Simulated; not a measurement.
Reactions of BClH₄OSi (`[SiH3]OBCl`).

Isolated molecules relaxed with PBE0-D4/def2-TZVP; ΔE leaves out vibrations. CBS: MP2 limit from def2 TZ/QZ plus the TZ coupled-cluster correction, frozen cores. This one scheme is used for every species. DFT in def2-TZVPP. B3LYP here is the variant with VWN-RPA as its local correlation; programs differ in this. def2 core potentials past Kr. For Br, Ga, In, Te outer-core shells are correlated without core-valence functions, which leaves a few kJ/mol of doubt a bond. Scalar relativity is left out up to krypton. Each species was taken in one conformer, which may not be the lowest.

| reaction | CCSD(T)/CBS(def2) (kcal/mol) |
| --- | --- |
| `[SiH3]OBCl` + `N=C(O)F` → `N=C(F)O[SiH3]` + `OBCl` | 4.7 |
| `[SiH3]OBCl` + `[ZnH2]` → `Cl[BH][ZnH]` + silanol | 39.0 |
| `[SiH3]OBCl` + H₂Te → `ClB[TeH]` + silanol | 18.9 |
| `[SiH3]OBCl` + `[CH3][Ga]([CH3])[OH]` → `[CH3][Ga]([CH3])[O][SiH3]` + `OBCl` | -4.8 |
| `[SiH3]OBCl` + HBr → `ClBBr` + silanol | ? |
| `[SiH3]OBCl` + ethane → `CCBO[SiH3]` + HCl | ? |
| `[SiH3]OBCl` + CH₃SH → `CSBCl` + silanol | 12.9 |
| `[SiH3]OBCl` + ethylene → `C=CBCl` + silanol | ? |
| `[SiH3]OBCl` + `[OH][In]([SH])[Cl]` → `[SiH3][O][In]([SH])[Cl]` + `OBCl` | -4.0 |
| `[SiH3]OBCl` + NH₃ → `NBO[SiH3]` + HCl | -5.1 |

Question: Fill in the missing values. (Estimate.)

Answer: The calculation gave: `[SiH3]OBCl` + HBr → `ClBBr` + silanol: +15.2 kcal/mol; `[SiH3]OBCl` + ethane → `CCBO[SiH3]` + HCl: +23.8 kcal/mol; `[SiH3]OBCl` + ethylene → `C=CBCl` + silanol: +27.3 kcal/mol.

Largest T1 diagnostic: 0.016, for `[ZnH2]`.

Wall times of runs on species here (2 to 14 atoms): PBE0-D4/def2-TZVPP single point (24 runs), 0.2 to 7.5 s each on 2 to 4 threads, plus one NVIDIA H100 GPU for one of the runs; PBE0-D4/def2-TZVP vibrational analysis (22 runs), 1.5 s to 4 min each on 2 to 4 threads, plus one NVIDIA H100 GPU for one of the runs. They ran on various AMD EPYC, Arm Neoverse and Intel Xeon processors (where recorded). Some hosts and some GPUs were shared, and the program was a development build.
